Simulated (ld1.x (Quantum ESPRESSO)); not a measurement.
# Pseudopotential generation for Ag: PAW, LDA (PZ), scalar-relativistic.

```json
{
 "Element": "Ag",
 "Generator": "ld1.x (Quantum ESPRESSO) 7.5",
 "Type": "PAW",
 "Functional": "LDA (PZ)",
 "Relativity": "scalar-relativistic",
 "Frozen core": "[Ar] 3d10 4s2",
 "Valence charge": "17",
 "Reference configuration": "4p6 4d10 5s1 5p0",
 "Partial waves": "5s (bound): rcut 1.85, rcutus 2.05 bohr; 5s channel at 0.95 Ry: rcut 1.85, rcutus 2.05 bohr; 4p (bound): rcut 1.40, rcutus 1.65 bohr; 5p (bound, empty): rcut 1.40, rcutus 1.65 bohr; 4d (bound): rcut 1.05, rcutus 1.25 bohr; 4d channel at 0.45 Ry: rcut 1.05, rcutus 1.25 bohr",
 "Local potential": "all-electron potential smoothed inside 1.20 bohr (lloc = -2)",
 "Core correction": "Bessel-smoothed model core inside 1.10 bohr",
 "Augmentation charge": "PSQ, inside the norm-conserving radii"
}
```

All-electron outer shells of the reference configuration (LDA (PZ), scalar-relativistic, ld1.x):

```
shell  level (eV)  outermost node (bohr)  outermost maximum (bohr)
   3d     -358.91                      –                      0.27
   4s      -95.08                   0.44                      0.82
   4p      -58.67                   0.44                      0.87
   4d       -7.66                   0.43                      1.04
   5s       -4.72                   1.11                      2.49
   5p       -0.85                   1.25                      3.67
```

Is a potential produced?

No. ld1.x (Quantum ESPRESSO) 7.5 stopped with "run_pseudo: Errors in PS-KS equation": the pseudo-atom solver did not find the valence states with the expected number of nodes, which is the usual sign of a ghost state. Before that it printed "Warning: n=1, l=0 expected 0 nodes, found 1".

Timing: the run behind this lasted 0.58 s of wall time on one thread (processor not recorded).
